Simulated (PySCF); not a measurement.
How the electrostatic solvation energy scales with the dielectric constant

System: HAlClFSe, singlet, geometry from GFN2-xTB (such geometries of metal compounds can be far from the true shape). Level: M062X/6-31G (PySCF). Sums are taken with unrounded values, so a last digit can differ.

IEF-PCM at a fixed geometry gives E(solvent) - E(gas) = -10.75 kcal/mol in water (ε = 78.3553). Other solvents: methanol (ε = 32.613), toluene (ε = 2.3741).

Problem. Estimate the other solvents by scaling with f(ε) = (ε - 1)/(2ε + 1) (Onsager, for a dipole).

Solution. f = 0.4905 for water; each estimate is -10.75 × f(ε)/0.4905.
| solvent | f(ε) | estimate (kcal/mol) | IEF-PCM run (kcal/mol) |
|---|---|---|---|
| methanol | 0.4774 | -10.46 | -10.42 |
| toluene | 0.2390 | -5.24 | -4.89 |
The scaling leaves out higher multipoles, the cavity's shape and the solute's polarisation. Cavity and dispersion terms are in neither column.
